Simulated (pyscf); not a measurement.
`[O]1[SiH2][O][SiH2]1` + `[F][CH][F]` [doublet] → `[O][SiH2][O][SiH2][CH]([F])[F]` [doublet], a ring opening by addition (doublet surface; O–Si broken, C–Si formed). PySCF, gas phase, ωB97X-D3(BJ)/def2-SVP geometries. Energies in kJ/mol from the separated reactants.

Small-basis levels: PySCF, no dispersion term, spherical d functions. Open shells are spin-unrestricted. 

**Question.** In single points HF/6-31G* puts the saddle at 176.5 kJ/mol and the reaction energy at +17.9 kJ/mol. Should these be trusted to within a few kcal/mol? Compare with ωB97M-D3(BJ)/def2-TZVP.

**Answer.** ωB97M-D3(BJ)/def2-TZVP gives ΔE‡ = 125.2 kJ/mol and ΔE = +70.4 kJ/mol. HF/6-31G* lies 51.3 kJ/mol over it in the barrier and 52.5 kJ/mol under it in the reaction energy, so on this step it does not hold to within 12.6 kJ/mol. ωB97M-D3(BJ)/def2-TZVP has limits of its own. On the reactant side the descent ends in a complex of the two intact reactants (not fully relaxed), 15.7 kJ/mol under the separated species and 136.9 kJ/mol under the saddle at ωB97X-D3(BJ)/def2-TZVP. Cyclic H₄O₂Si₂ (SMILES O1[SiH2]O[SiH2]1) is a four-membered ring held by Si–O bonds; its two Si atoms sit close across the ring. This is the saddle that the search found; another between the same sides may lie lower.
